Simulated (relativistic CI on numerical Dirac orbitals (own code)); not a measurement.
What each ingredient does to the levels of Db⁶¹⁺

Base calculation: Dirac-Coulomb-Breit CI, separate exchange-only KLI orbitals for each configuration, a model potential for QED, unscaled Slater integrals.

CI space (outside the closed core [Ar] 3d10): 4s²4p⁶4d⁸, 4s²4p⁶4d⁷4f, 4s²4p⁵4d⁹, 4s²4p⁵4d⁸4f, 4s4p⁶4d⁹, 4s4p⁶4d⁸4f, 4s²4p⁶4d⁷5s, 4s²4p⁶4d⁶4f5s, 4s²4p⁶4d⁷5p, 4s²4p⁵4d⁸5s, 4s²4p⁶4d⁷5f, 4s²4p⁶4d⁶5s5p, 4p⁶4d⁹4f, 4s²4p⁶4d⁷6p, 4s4p⁶4d⁸5p, 4p⁶4d⁹5p, 4p⁶4d¹⁰, 4p⁵4d¹⁰4f, 4p⁶4d⁹5s, 4p⁵4d¹⁰5s, 4p⁵4d⁹4f5s. Double excitations out of closed p, d and f shells are left out; levels of such configurations are missing from the list, as are those of other unlisted configurations, and high levels can miss mixing partners.

Variants: (1) P86 correlation estimate; (2) configuration mixing switched off; (3) non-relativistic limit. Shifts of the energy above 4s²4p⁶4d⁸ ³F4, in eV, for the lowest level and the first level of each name with at least 55 % of one term (blank where a level changes its place among those of its configuration and J or its character, or is not in the variant):

```json
{"Level": "4s²4p⁶4d⁸ ³F4", "Base": "0.000", "Δ(1)": "0.000", "Δ(2)": "0.000", "Δ(3)": "0.000"}
{"Level": "4s²4p⁶4d⁸ ³F3", "Base": "108.140", "Δ(1)": "-0.002", "Δ(2)": "-0.385", "Δ(3)": "-108.140"}
{"Level": "4s²4p⁶4d⁸ ³P1", "Base": "117.706", "Δ(1)": "-0.002", "Δ(2)": "-0.566", "Δ(3)": "-108.511"}
{"Level": "4s²4p⁶4d⁸ ¹G4", "Base": "117.801", "Δ(1)": "-0.002", "Δ(2)": "-0.243", "Δ(3)": "-105.753"}
{"Level": "4s²4p⁶4d⁸ ³F2", "Base": "221.360", "Δ(1)": "-0.004", "Δ(2)": "-0.778", "Δ(3)": ""}
{"Level": "4s²4p⁶4d⁷4f ³D°1", "Base": "349.803", "Δ(1)": "+2.456", "Δ(2)": "-2.701", "Δ(3)": ""}
{"Level": "4s²4p⁶4d⁷4f ³P°0", "Base": "357.282", "Δ(1)": "+2.470", "Δ(2)": "-3.394", "Δ(3)": ""}
{"Level": "4s²4p⁵4d⁹ ³F°4", "Base": "418.786", "Δ(1)": "+0.910", "Δ(2)": "+0.073", "Δ(3)": "-137.563"}
{"Level": "4s²4p⁶4d⁷4f ⁵D°0", "Base": "452.629", "Δ(1)": "+2.455", "Δ(2)": "-2.976", "Δ(3)": ""}
```

At this charge energies of transitions that change n are usually good to better than 1 %, and those within a shell (Δn = 0) to a few per cent.

Ionisation energy from the two ground configurations alone: base 4144.57 eV; P86 correlation estimate 4146.96 eV. The NIST ASD value (theoretical) is 4145 eV.

LS names give the leading component of a level, which can be under half, so a name can repeat, a term be missing and a line seem to break the LS rules.

Run times: 4 timed runs behind this took 1.3 to 2.2 s of wall time each, on one thread of Intel Xeon 6975P-C (Granite Rapids). The hosts were shared with other jobs.
